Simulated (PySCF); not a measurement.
Isomers of C6H7NS2Si. Method: PBE0-D3(BJ)/def2-SVP geometry optimisation, gas phase in PySCF 2.14.0. One conformer each; no zero-point energy, no entropy. No frequencies were run at this level. Point groups hold within 0.08 Å.

Problem. Rank from lowest to highest electronic energy at this level (kcal/mol).
A. `[SiH3:1][NH:2][c:3]1[cH:4][c:5]2[s:6][cH:7][cH:8][c:9]2[s:10]1` with Si1–N2–C3–C4 -179°
B. `[SiH3:1][S:2][c:3]1[cH:4][s:5][c:6]2[cH:7][cH:8][nH:9][c:10]12` with Si1–S2–C3–C4 96°

Solution. B (0.0), A (4.0).

```tsv
SMILES	E (Eh)	E rel (kcal/mol)	dipole (D)	point group	A, B, C (MHz)
[SiH3]Sc1csc2cc[nH]c12	-1372.22630	0.0	2.04	C1	1387, 647.9, 507.2
[SiH3]Nc1cc2sccc2s1	-1372.21989	4.0	1.73	Cs	2805, 459.1, 396.4
```

Problem. As an exercise, what shares would exp(−E/RT) give at 2000 K from these electronic energies alone (no entropy, no degeneracies)?

Solution. RT = 3.974 kcal/mol: [SiH3]Sc1csc2cc[nH]c12 73.4 %, [SiH3]Nc1cc2sccc2s1 26.6 %.

Of two timed runs behind this (PBE0-D3(BJ)/def2-SVP geometry optimisation; inputs of 17 atoms), the shorter needed 3.9 min of wall time and the longer 5.5 min, on one thread of Arm Neoverse V1 or Intel Xeon at 2.5 GHz. The hosts were shared with other jobs, which can slow a run.
